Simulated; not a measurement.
Total energies of AlH2(nPr) (C₃H₉Al) from the program at r2SCAN-D4/def2-TZVPD, gas phase (1 Eh = 27.2114 eV = 2625.5 kJ/mol). The reference geometry is relaxed at r2SCAN-D4/def2-SVP.

```csv
atom,x (Å),y (Å),z (Å)
Al1,-0.5702,1.6305,1.6760
H2,0.5699,2.5384,2.3233
H3,-2.0715,2.1687,1.6826
C4,-0.1282,-0.0836,0.8178
C5,0.1179,0.0437,-0.7009
C6,0.4572,-1.2867,-1.3701
H7,-0.9467,-0.8105,0.9854
H8,0.7702,-0.5251,1.2906
H9,0.9400,0.7594,-0.8938
H10,-0.7738,0.4751,-1.1948
H11,-0.3611,-2.0134,-1.2352
H12,0.6300,-1.1692,-2.4526
H13,1.3664,-1.7273,-0.9284
```

```tsv
state	geometry	energy (Eh)
charge 0 singlet	reference	-362.08580
charge -1 doublet	reference	-362.08843
free Al atom (doublet)	–	-242.33061
free H atom (doublet)	–	-0.49993
free C atom (triplet)	–	-37.83299
```

Q: Work out the vertical electron affinity, to the doublet.

A: E(charge 0 singlet) − E(charge -1 doublet) = -362.08580 − (-362.08843) = 0.00263 Eh = 0.07 eV; so near zero that its sign isn't settled.

Q: What is the binding energy per atom against free atoms?

A: Atoms: 1 × (-242.33061) + 9 × (-0.49993) + 3 × (-37.83299) = -360.32895 Eh. Binding: -360.32895 − (-362.08580) = 1.75685 Eh = 47.81 eV, or 3.68 eV for each of 13 atoms (no zero-point energy, no counterpoise term).

At r2SCAN-D4/def2-TZVPD the highest occupied level of the charge -1 doublet lies above zero (up to 2.00 eV). Energy differences put its binding near zero (0.07 eV; vertical, to the charge 0 singlet, at r2SCAN-D4/def2-TZVPD), which leaves it undecided.

Time and hardware: of two timed runs behind this (r2SCAN-D4/def2-TZVPD single point; inputs of 13 atoms), the shorter took 3.2 s of wall time and the longer 6.5 s, on 4 threads of Intel Xeon Platinum 8259CL. Launch command: `dft run in.yaml --threads 4 --pin off --events-out ev --progress --plain --max-ram 3916MiB`. The hosts were shared with other jobs. The program was a development build.
